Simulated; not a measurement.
Steps of a relaxation of C2H10Al2S2, SMILES `[CH3][Al@H-]1[SH+][Al@@H-]([CH3])[SH+]1` with RKS PBE-D4/def2-SVP.

```sh
$ dft run in.yaml --threads 4 --pin off --events-out ev --progress --plain --max-ram 11315MiB
```

```yaml
crystal:
  periodic: [false, false, false]
  atoms:
    - {symbol: C, position_ang: [0.146600, -2.642400, -0.120500]}
    - {symbol: Al, position_ang: [1.364700, -1.081800, 0.056600]}
    - {symbol: S, position_ang: [1.021000, 0.397600, -1.597600]}
    - {symbol: Al, position_ang: [0.493900, 1.692500, 0.119500]}
    - {symbol: C, position_ang: [-1.516000, 2.098800, -0.038200]}
    - {symbol: S, position_ang: [0.766100, 0.233500, 1.766200]}
    - {symbol: H, position_ang: [-0.909300, -2.199800, -0.196000]}
    - {symbol: H, position_ang: [0.377300, -3.150000, -1.059800]}
    - {symbol: H, position_ang: [0.188000, -3.246100, 0.792900]}
    - {symbol: H, position_ang: [2.893100, -1.545600, 0.186600]}
    - {symbol: H, position_ang: [-0.060800, 0.034100, -2.288100]}
    - {symbol: H, position_ang: [1.354100, 2.989300, 0.287600]}
    - {symbol: H, position_ang: [-1.740600, 2.768200, -0.928500]}
    - {symbol: H, position_ang: [-1.872100, 2.657300, 0.908600]}
    - {symbol: H, position_ang: [-2.093200, 1.146400, -0.116100]}
    - {symbol: H, position_ang: [-0.435500, -0.174800, 2.271100]}
basis:
  gaussian: {orbitals: def2-SVP}
hamiltonian: {xc: pbe, dispersion: d4}
relax: {f_tol: 0.03, max_steps: 200}
```

Positions (Å) and forces (eV/Å) along the path, 9 of 15 steps:

```xyz
16
step=1 energy=-37072.0407 eV
C     0.147   -2.642   -0.120   -1.209    2.027    0.091
Al    1.365   -1.082    0.057    0.368   -2.983   -0.095
S     1.021    0.398   -1.598    1.757    0.250   -1.897
Al    0.494    1.692    0.119   -2.896    2.580   -0.083
C    -1.516    2.099   -0.038    0.357    0.530    0.586
S     0.766    0.234    1.766    0.610   -0.100    2.481
H    -0.909   -2.200   -0.196    0.770   -0.625    0.002
H     0.377   -3.150   -1.060    0.053   -0.629   -0.208
H     0.188   -3.246    0.793    0.088   -0.557    0.059
H     2.893   -1.546    0.187    0.140    0.502   -0.007
H    -0.061    0.034   -2.288   -0.901   -0.218    0.041
H     1.354    2.989    0.288    0.661    0.072    0.019
H    -1.741    2.768   -0.928    0.097   -0.527    0.592
H    -1.872    2.657    0.909    0.332   -0.595   -1.024
H    -2.093    1.146   -0.116   -0.077    0.251   -0.067
H    -0.435   -0.175    2.271   -0.151    0.023   -0.491
16
step=5 energy=-37073.2328 eV
C     0.097   -2.621   -0.122    0.022   -0.012    0.002
Al    1.455   -1.210    0.068    0.011    0.006   -0.003
S     1.129    0.427   -1.669   -0.026   -0.022   -0.011
Al    0.402    1.854    0.129   -0.013    0.003   -0.001
C    -1.543    2.115   -0.021    0.001    0.016    0.005
S     0.837    0.256    1.877   -0.058   -0.031    0.006
H    -0.936   -2.219   -0.197    0.000    0.012    0.002
H     0.283   -3.230   -1.034   -0.007    0.009    0.007
H     0.120   -3.320    0.741   -0.004    0.009   -0.004
H     3.032   -1.407    0.192    0.020    0.000    0.000
H    -0.124    0.002   -2.005    0.000    0.004    0.016
H     1.516    2.984    0.277    0.021    0.009    0.001
H    -1.797    2.738   -0.906    0.001   -0.007    0.003
H    -1.947    2.641    0.870    0.001   -0.007   -0.006
H    -2.096    1.157   -0.120    0.008   -0.001    0.001
H    -0.452   -0.188    1.964    0.023    0.012   -0.019
16
step=8 energy=-37073.2375 eV
C     0.134   -2.635   -0.117    0.001   -0.001   -0.001
Al    1.473   -1.205    0.067   -0.016    0.007   -0.006
S     1.069    0.405   -1.677    0.017    0.010   -0.003
Al    0.405    1.849    0.132    0.001   -0.007   -0.008
C    -1.534    2.154   -0.017    0.008    0.010    0.003
S     0.767    0.224    1.872    0.009    0.010    0.000
H    -0.898   -2.225   -0.181    0.010   -0.007    0.000
H     0.305   -3.241   -1.031    0.005   -0.007   -0.003
H     0.158   -3.333    0.747    0.004   -0.007    0.004
H     3.058   -1.341    0.192   -0.014    0.002    0.003
H    -0.196   -0.031   -1.941   -0.015   -0.009   -0.005
H     1.571    2.927    0.281   -0.011    0.000    0.005
H    -1.784    2.771   -0.907    0.005    0.001    0.004
H    -1.936    2.685    0.872    0.006    0.000   -0.004
H    -2.092    1.198   -0.112   -0.003    0.007    0.000
H    -0.521   -0.225    1.864   -0.009   -0.008    0.011
16
step=10 energy=-37073.2408 eV
C     0.205   -2.725   -0.117   -0.017    0.118    0.029
Al    1.455   -1.209    0.066    0.022   -0.053   -0.021
S     0.983    0.375   -1.686   -0.025   -0.004    0.011
Al    0.388    1.839    0.132    0.003    0.054   -0.019
C    -1.532    2.265   -0.015    0.039   -0.072    0.022
S     0.679    0.192    1.865   -0.016   -0.003   -0.012
H    -0.845   -2.362   -0.180    0.029   -0.039    0.000
H     0.402   -3.323   -1.031    0.023   -0.006   -0.003
H     0.264   -3.413    0.752    0.011   -0.007   -0.008
H     3.050   -1.238    0.194   -0.073   -0.005    0.003
H    -0.291   -0.063   -1.911    0.017    0.001    0.004
H     1.622    2.847    0.285   -0.058   -0.037    0.001
H    -1.750    2.895   -0.903    0.014   -0.002    0.001
H    -1.899    2.816    0.877    0.008   -0.004   -0.007
H    -2.144    1.339   -0.107    0.011    0.056    0.001
H    -0.609   -0.258    1.823    0.014    0.002    0.000
16
step=11 energy=-37073.2423 eV
C     0.223   -2.749   -0.117   -0.026    0.113    0.016
Al    1.445   -1.209    0.062    0.019   -0.068    0.004
S     0.961    0.368   -1.693   -0.039   -0.014    0.016
Al    0.383    1.837    0.128   -0.018    0.059    0.004
C    -1.531    2.293   -0.012    0.030   -0.079    0.009
S     0.660    0.187    1.860   -0.027   -0.011   -0.021
H    -0.837   -2.413   -0.185    0.050   -0.041    0.000
H     0.439   -3.346   -1.028    0.013    0.002    0.004
H     0.297   -3.433    0.755    0.009    0.006   -0.012
H     3.039   -1.221    0.200   -0.060   -0.002   -0.011
H    -0.315   -0.070   -1.905    0.030    0.009    0.005
H     1.626    2.832    0.287   -0.046   -0.035   -0.010
H    -1.736    2.932   -0.898    0.009   -0.007    0.005
H    -1.884    2.849    0.883    0.012   -0.009   -0.011
H    -2.162    1.381   -0.107    0.026    0.069    0.003
H    -0.629   -0.261    1.813    0.018    0.007   -0.001
16
step=12 energy=-37073.2434 eV
C     0.252   -2.784   -0.116   -0.045    0.051   -0.003
Al    1.433   -1.214    0.063   -0.049   -0.063   -0.013
S     0.922    0.355   -1.690   -0.038   -0.017   -0.009
Al    0.378    1.839    0.127   -0.091    0.006   -0.009
C    -1.525    2.339   -0.008   -0.002   -0.054   -0.005
S     0.614    0.176    1.852    0.012   -0.006    0.016
H    -0.822   -2.497   -0.191    0.117   -0.036    0.007
H     0.502   -3.377   -1.023   -0.011    0.028    0.027
H     0.353   -3.466    0.756   -0.006    0.027   -0.023
H     3.024   -1.200    0.194   -0.024    0.008    0.009
H    -0.358   -0.085   -1.885    0.046    0.022    0.015
H     1.632    2.816    0.279   -0.011   -0.028    0.004
H    -1.709    2.989   -0.891    0.002   -0.018    0.019
H    -1.858    2.905    0.889    0.008   -0.018   -0.021
H    -2.189    1.450   -0.106    0.064    0.085    0.009
H    -0.676   -0.269    1.793    0.029    0.015   -0.023
16
step=13 energy=-37073.2429 eV rejected
C     0.270   -2.803   -0.116   -0.071   -0.013   -0.020
Al    1.418   -1.212    0.064   -0.018   -0.041    0.000
S     0.898    0.345   -1.696   -0.075   -0.017    0.026
Al    0.363    1.825    0.126   -0.003    0.030    0.004
C    -1.526    2.368   -0.007   -0.036   -0.052   -0.009
S     0.610    0.172    1.860   -0.084   -0.017   -0.060
H    -0.814   -2.552   -0.199    0.153   -0.028    0.011
H     0.546   -3.391   -1.020   -0.030    0.051    0.045
H     0.389   -3.482    0.757   -0.017    0.041   -0.025
H     3.006   -1.177    0.203    0.023   -0.004   -0.007
H    -0.385   -0.092   -1.872    0.043    0.007   -0.009
H     1.634    2.773    0.282    0.012    0.021   -0.006
H    -1.690    3.029   -0.887    0.008   -0.031    0.028
H    -1.842    2.940    0.892    0.009   -0.025   -0.023
H    -2.218    1.501   -0.110    0.069    0.081    0.011
H    -0.681   -0.267    1.770    0.019   -0.003    0.034
16
step=14 energy=-37073.2449 eV
C     0.259   -2.787   -0.115   -0.026    0.013   -0.007
Al    1.429   -1.213    0.062   -0.028   -0.028    0.008
S     0.909    0.350   -1.693   -0.022   -0.006   -0.002
Al    0.371    1.833    0.126   -0.029    0.003    0.006
C    -1.524    2.348   -0.008   -0.005   -0.027   -0.003
S     0.614    0.173    1.853   -0.026   -0.005   -0.012
H    -0.816   -2.510   -0.193    0.071   -0.017    0.004
H     0.515   -3.378   -1.021   -0.010    0.018    0.019
H     0.364   -3.467    0.758   -0.004    0.018   -0.014
H     3.018   -1.189    0.203   -0.004    0.002   -0.010
H    -0.371   -0.089   -1.881    0.027    0.007    0.007
H     1.635    2.794    0.283   -0.002   -0.003   -0.006
H    -1.702    3.002   -0.889    0.002   -0.012    0.013
H    -1.852    2.914    0.890    0.005   -0.011   -0.013
H    -2.196    1.467   -0.108    0.035    0.044    0.005
H    -0.675   -0.271    1.778    0.015    0.004    0.004
16
step=15 energy=-37073.2454 eV
C     0.265   -2.790   -0.115    0.001    0.000    0.000
Al    1.426   -1.213    0.063   -0.001    0.002    0.000
S     0.902    0.348   -1.693   -0.002    0.000    0.001
Al    0.369    1.831    0.126    0.001   -0.002    0.000
C    -1.522    2.354   -0.007    0.001    0.000    0.000
S     0.603    0.170    1.852   -0.002   -0.001   -0.001
H    -0.809   -2.517   -0.192    0.000   -0.001    0.000
H     0.522   -3.380   -1.020    0.001   -0.001    0.000
H     0.372   -3.469    0.758    0.001   -0.001    0.000
H     3.015   -1.181    0.198    0.000    0.001    0.000
H    -0.377   -0.092   -1.877    0.000    0.000    0.001
H     1.638    2.785    0.281    0.001    0.000    0.000
H    -1.697    3.009   -0.888    0.000    0.001    0.000
H    -1.847    2.920    0.891    0.000    0.001    0.000
H    -2.196    1.477   -0.108    0.000    0.001    0.000
H    -0.685   -0.275    1.775    0.000    0.000   -0.001
```

It took 42 s on 4 threads of an Arm Neoverse V2 on a shared host, with 0.23 GiB of host memory at the peak.
